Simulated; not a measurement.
All-electron atom: Ts I in [Rn] 5f14 6d10 7s2 7p5 (a chosen configuration; the ground configuration is not known). All-electron calculation, Dirac Kohn-Sham, LDA (Slater exchange, Perdew-Wang correlation), spin-unpolarised, spherical densities, point nucleus; open shells fill j = l - 1/2 first. Program: a radial shooting solver on a logarithmic mesh with Libxc functionals.

Spin-orbit splittings of the eigenvalues, e(l+1/2) - e(l-1/2), with zeta = 2 splitting/(2l+1) and mean radii in bohr:

| shell | occ. | splitting (eV) | zeta (eV) | <r> j=l-1/2 | <r> j=l+1/2 |
|---|---|---|---|---|---|
| 2p | 6 | 14170 | 9444 | 0.02789 | 0.04239 |
| 3p | 6 | 3458 | 2306 | 0.09006 | 0.1160 |
| 3d | 10 | 547.0 | 218.8 | 0.09855 | 0.1053 |
| 4p | 6 | 1001 | 667.2 | 0.2056 | 0.2524 |
| 4d | 10 | 150.7 | 60.30 | 0.2432 | 0.2551 |
| 4f | 14 | 45.01 | 12.86 | 0.2338 | 0.2393 |
| 5p | 6 | 297.3 | 198.2 | 0.4180 | 0.5075 |
| 5d | 10 | 39.96 | 15.98 | 0.5310 | 0.5560 |
| 5f | 14 | 9.145 | 2.613 | 0.6205 | 0.6351 |
| 6p | 6 | 69.57 | 46.38 | 0.8651 | 1.082 |
| 6d | 10 | 6.256 | 2.502 | 1.311 | 1.400 |
| 7p | 5 | 7.689 | 5.126 | 2.212 | 3.180 |

Timing: the run behind this took 0.33 s on one thread (processor not recorded).
